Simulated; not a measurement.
The numbers below are computed, except where a source is named.
All-electron atom: the plutonium ion Pu2+ in [Rn] 5f6 (the NIST ground configuration).

Level of theory: scalar-relativistic Kohn-Sham, PBE, spin-unpolarised, spherical densities, point nucleus (a radial shooting solver on a logarithmic mesh with Libxc functionals).

Energy parts (eV):
part                       energy
total                  -804651.24
kinetic                 956846.18
electron-nucleus      -2045546.04
Hartree                 297397.86
exchange-correlation    -13349.25

Orbitals (lengths in bohr, moments of r in powers of bohr; <r^-3> diverges for s and p1/2; r(max) is where P^2 peaks):
orbital  occ.  eigenvalue (eV)  <r^-3>      <r>      <r^2>    r(max)
1s          2        -122423.8       -  0.01320  0.0002455  0.007795
2s          2        -23088.45       -  0.05542   0.003660   0.04666
2p          6        -19017.39   52130  0.05200   0.003317   0.04016
3s          2        -5878.405       -   0.1430    0.02345    0.1323
3p          6        -4755.092   12750   0.1479    0.02540    0.1357
3d         10        -3817.513    1388   0.1347    0.02119    0.1110
4s          2        -1525.386       -   0.3091     0.1078    0.2942
4p          6        -1159.062    3391   0.3340     0.1266    0.3157
4d         10        -803.0076   337.8   0.3462     0.1378    0.3186
4f         14        -429.6498   76.22   0.3404     0.1354    0.2756
5s          2        -350.5407       -   0.6390     0.4563    0.6081
5p          6        -236.1993   821.4   0.7210     0.5833    0.6771
5d         10        -119.2002   67.09   0.8436     0.8084    0.7627
5f          6         -15.2136   6.524    1.384      2.394    0.9915
6s          2         -62.4138       -    1.416      2.241     1.293
6p          6         -35.7378   125.8    1.763      3.497     1.560

The highest occupied level is 5f at -15.214 eV. The density falls to 0.001 e/bohr^3 at r = 3.75 bohr. For comparison, the ionisation energy in NIST's Atomic Spectra Database is 21.1 eV (semi-empirical). In exact Kohn-Sham theory the highest level is minus the ionisation energy, but local and semilocal functionals leave it too shallow, through self-interaction and a potential that decays too fast; potentials with the right tail come closer. Summed over all electrons, <r^2> = 57.01 bohr^2, which gives a Langevin (diamagnetic) susceptibility term of -45.2 x 10^-6 cm^3/mol.

Beside tabulated values, note that spin-unpolarised runs miss the spin-polarisation part of the exchange energy of open shells, and scalar-relativistic runs lack spin-orbit coupling.

The run behind this took 0.15 s (wall time) on one thread (processor not recorded).
